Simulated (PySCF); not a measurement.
# Two-dimensional NMR puzzle

Compound of formula C5H12Si3. Correlations simulated from computed shifts and the bond graph:

HSQC (one-bond C–H):
```
  δH    δC
2.10   6.7
1.61   9.4
1.41  21.8
```

COSY cross peaks (H two or three bonds apart, from the bond graph; peaks can be absent where the dihedral angle is near 90°):
```
  δH    δH
5.15  4.73
5.15  4.32
4.73  4.32
4.73  1.61
4.32  1.61
1.61  1.41
```

HMBC (two and three bonds, from the bond graph):
```
  δH                δC
5.15  120.0, 78.0, 9.4
4.73   78.0, 21.8, 9.4
4.32   78.0, 21.8, 9.4
2.10       120.0, 78.0
1.61              21.8
1.41               9.4
```

Carbons without hydrogens: δ 120.0, 78.0.

One conformer, non-relativistic, rapidly exchanging positions averaged, no solvent. Shieldings: GIAO PBE0/pcSseg-1; geometry: GFN2-xTB; PySCF 2.14.0 with density-fitted response routines.

Referencing at the same level of theory: 1H and 13C vs TMS.

Exchangeable hydrogens are left out of these lists.

Which molecule is this?

Answers

SMILES CC#C[Si@H]1[SiH2][C@H](C)[SiH2]1.

Mapped SMILES: `[CH3:1][C:2]#[C:3][Si@H:4]1[SiH2:5][C@H:6]([CH3:7])[SiH2:8]1`. Hydrogens are named by the atom that carries them. Ha(Si5), Ha(Si8) are cis to C3 on the ring; Hb(Si5), Hb(Si8) are trans to C3 on the ring.

1. δC 120.0 is C2, an alkyne carbon.
2. δC 78.0 is C3, an alkyne carbon.
3. δC 21.8 is C7, a methyl carbon (δH 1.41).
4. δC 9.4 is C6, an sp3 CH bonded to 2 Si (δH 1.61).
5. δC 6.7 is C1, a propargylic methyl carbon (δH 2.10).
6. HMBC from δH 5.15 reaches the proton-free carbons C2, C3.
7. HMBC from δH 4.73 reaches the proton-free carbon C3.
8. HMBC from δH 4.32 reaches the proton-free carbon C3.
9. HMBC from δH 2.10 reaches the proton-free carbons C2, C3.
10. COSY links 5.15–4.73, 5.15–4.32, 4.73–4.32, 4.73–1.61, 4.32–1.61, 1.61–1.41.

The data come from this structure; uniqueness wasn't tested.

Shifts are as computed. Against solution values, carbons near 30 ppm lie about +3 ppm off and those near 130 ppm about +5 ppm. Of 1309 compounds with measured shifts, 239 miss one by over three times the rms of a fit or turn the order of signals round; such compounds aren't used in these exercises.

The PBE0/pcSseg-1 NMR shielding run behind this (20 atoms in its input) took 82 s on one thread of Arm Neoverse N1, with a peak memory of 0.9 GiB. The host was shared with other jobs, which can slow a run.
